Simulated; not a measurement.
HIn (SMILES [InH]), singlet, at a GFN2-xTB geometry (such geometries of metal compounds can be far from the true shape) (core potentials on In).

Here is a job for the program.
Input:
```yaml
crystal:
  periodic: [false, false, false]
  atoms:
    - {symbol: In, position_ang: [-0.00000000, -0.00000000, -0.03940380]}
    - {symbol: H, position_ang: [0.00000000, 0.00000000, 1.93078643]}
basis:
  gaussian:
    orbitals: def2-SVP
hamiltonian:
  xc: pbe0
accuracy: high
```

Task: What is the computed total energy (PBE0/def2-SVP)?

Result: -190.703497 Ha

Task: Predict the number of basis functions from PBE0/def2-SVP.

Result: 31
